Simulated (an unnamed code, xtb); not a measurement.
Final energies of SiCBr4, multiplicity 1 in kcal/mol relative to the start "direct bond, ends eclipsed", each level at its own relaxed geometry (xtb for GFN2-xTB, else the unnamed code in def2-TZVP; the unnamed code runs restricted). Saddle points were followed down their imaginary modes. A star marks a level that ends at another structure (bonds, symmetry or shape) than PBE-D3(BJ). An optimiser finds the nearest stationary point, so a lower structure may exist.

The structure taken as zero, at PBE-D3(BJ)/def2-TZVP:

```xyz
6

Si     0.0000    -0.2797    -0.8047
C      0.0000     0.0719     0.9124
Br     1.8438     0.0505    -1.9608
Br    -1.8438     0.0505    -1.9608
Br     1.6089     0.0190     1.9069
Br    -1.6089     0.0190     1.9069
```
Charge 0, spin multiplicity 1.

Some of these ends are very flat (a mode under 20 cm⁻¹), so their symmetry is not resolved and earns no star.

```tsv
start	ends at PBE-D3(BJ) as	GFN2-xTB	PBE-D3(BJ)
two monomers face to face	three-dimensional, 5 bonds (4 Br with 1 neighbour, 1 C with 2 neighbours, 1 Si with 4 neighbours) Br[C][Si](Br)(Br)Br (C1)	0.0*	7.0
two intended bridges, planar ring	three-dimensional, 6 bonds (2 Br with 1 neighbour, 2 Br with 2 neighbours, 1 C with 3 neighbours, 1 Si with 3 neighbours) (Cs)	17.1*	48.3
direct bond, ends eclipsed	network as at the start; three-dimensional, 5 bonds (4 Br with 1 neighbour, 1 C with 3 neighbours, 1 Si with 3 neighbours) BrC(Br)=[Si](Br)Br (Cs)	0.0	0.0
three ligands on one centre, atom Si1	network as at the start; three-dimensional, 5 bonds (4 Br with 1 neighbour, 1 C with 2 neighbours, 1 Si with 4 neighbours) Br[C][Si](Br)(Br)Br (Cs)	11.7	7.1
two intended bridges, folded	three-dimensional, 6 bonds (3 Br with 1 neighbour, 1 Br with 2 neighbours, 1 C with 4 neighbours, 1 Si with 3 neighbours) (C1)	17.1*	17.6
```

* two monomers face to face, GFN2-xTB: three-dimensional, 5 bonds (4 Br with 1 neighbour, 1 C with 3 neighbours, 1 Si with 3 neighbours) BrC(Br)=[Si](Br)Br (Cs); the bonds of the zero, against which: nearly the same geometry.
* two intended bridges, planar ring, GFN2-xTB: three-dimensional, 5 bonds (4 Br with 1 neighbour, 1 C with 4 neighbours, 1 Si with 2 neighbours) Br[Si]C(Br)(Br)Br (C1).
* two intended bridges, folded, GFN2-xTB: three-dimensional, 5 bonds (4 Br with 1 neighbour, 1 C with 4 neighbours, 1 Si with 2 neighbours) Br[Si]C(Br)(Br)Br (C1).

two monomers face to face at PBE-D3(BJ), three ligands on one centre, atom Si1 at PBE-D3(BJ): The multiplicity was held at 1; other spin states were not compared, and one may lie lower.
two intended bridges, planar ring at PBE-D3(BJ): The run left the plane of its flat start without a push: numerical noise or an electronic solution of lower symmetry broke it.

These singlets are restricted; the higher structures may have open shells.
